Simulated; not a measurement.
Series WF5X: r2SCAN-D4/def2-TZVP single points on relaxed structures, gas phase. Core potentials for W, no spin–orbit coupling. Names give formal oxidation states. The structures are stationary points that may keep the symmetry of their start. Remarks come from the PBE and PBE0 runs and from stability tests at other levels; not every state was tested. HOMO above LUMO (over both spins in singlets and doublets, within one spin in higher multiplets; at PBE or PBE0), or a gap under 0.15 eV within one spin, warns that the state may not be the lowest or that an electron is smeared out.

```
           species  atoms    state            geometry  HOMO (eV)  LUMO (eV)  gap (eV)  vertical triplet (eV)  point group (within 0.1 Å)                                                 remarks
   W(SH)F5 (HWSF5)      8  singlet     PBE-D4/def2-SVP      -8.00      -5.38      2.62                   2.64                          Cs  gap within one spin near zero at PBE or PBE0 (triplet)
   W(OH)F5 (WOF5H)      8  singlet   B3LYP-D4/def2-SVP     -10.03      -4.72      5.31                   5.11                           –  gap within one spin near zero at PBE or PBE0 (triplet)
W(OMe)F5 (CH3F5OW)     11  singlet  r2SCAN-D4/def2-SVP      -9.07      -4.49      4.58                   4.68                           –                                                       –
```

The gap (eV) runs from 2.62 (W(SH)F5) to 5.31 (W(OH)F5). The vertical triplet (eV) runs from 2.64 (W(SH)F5) to 5.11 (W(OH)F5).

Run times: 12 of the runs behind this (inputs of 8 to 11 atoms) took 2.8 to 42 s of wall time each (median 7.5 s), on 2 to 4 threads of AMD EPYC 7R13 or Arm Neoverse V2, plus one NVIDIA H100 GPU for 3 of the runs. Of these: B3LYP-D4/def2-SVP relaxation (8 atoms), 5.5 s on 4 threads; r2SCAN-D4/def2-SVP relaxation (11 atoms), 42 s on 2 threads. This isn't a like-for-like benchmark. The hosts and some GPUs were shared with other jobs. The program was a development build.
